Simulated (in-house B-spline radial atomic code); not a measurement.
Successive ionisation energies of tennessine; each step leads to the configuration of the next row (after the last: [Ar] 3d10 4s2 4p4). Dirac energy differences include first-order Breit, QED and recoil terms. NIST's values go from ground level to ground level; the uncertainty of those that are theory runs from under 0.1 % in few-electron ions to several per cent in heavy many-electron ones. Computed with an all-electron radial atomic-structure program (B-spline basis): Dirac-Hartree-Fock, average of the configuration, finite nuclei.

For ions that NIST doesn't list, the configuration is carried over from the isoelectronic series.

```
  ion      configuration  ionisation energy (eV)  highest orbital  largest mean radius (bohr)
Ts68+      [Kr] 4d10 4f3                  4747.9            4f7/2                     0.23518
Ts69+      [Kr] 4d10 4f2                  4858.0            4f7/2                     0.23429
Ts70+      [Kr] 4d10 4f1                  4969.2            4f7/2                     0.23341
Ts71+          [Kr] 4d10                  5600.8            4d5/2                     0.23252
Ts72+           [Kr] 4d9                       ?                ?                           ?
Ts73+           [Kr] 4d8                  5805.3            4d5/2                     0.23103
Ts74+           [Kr] 4d7                       ?                ?                           ?
Ts75+           [Kr] 4d6                  6012.4            4d5/2                     0.22956
Ts76+           [Kr] 4d5                  6116.8            4d5/2                     0.22882
Ts77+           [Kr] 4d4                  6222.0            4d5/2                      0.2281
Ts78+           [Kr] 4d3                  6327.7            4d5/2                     0.22737
Ts79+           [Kr] 4d2                  6434.1            4d5/2                     0.22665
Ts80+           [Kr] 4d1                  6541.2            4d5/2                     0.22593
Ts81+  [Ar] 3d10 4s2 4p6                       ?                ?                           ?
Ts82+  [Ar] 3d10 4s2 4p5                  7613.4            4p3/2                     0.22434
```

Fill in the row of Ts72+.

ionisation energy (eV): 5702.8; highest orbital: 4d5/2; largest mean radius (bohr): 0.23178.

Fill in the row of Ts74+.

ionisation energy (eV): 5908.5; highest orbital: 4d5/2; largest mean radius (bohr): 0.23029.

Fill in the row of Ts81+.

ionisation energy (eV): 7505.0; highest orbital: 4p3/2; largest mean radius (bohr): 0.22522.

Run times: 16 timed runs behind this needed 0.3 to 1.1 s of wall time each (median 0.7 s), on one thread (processor not recorded).
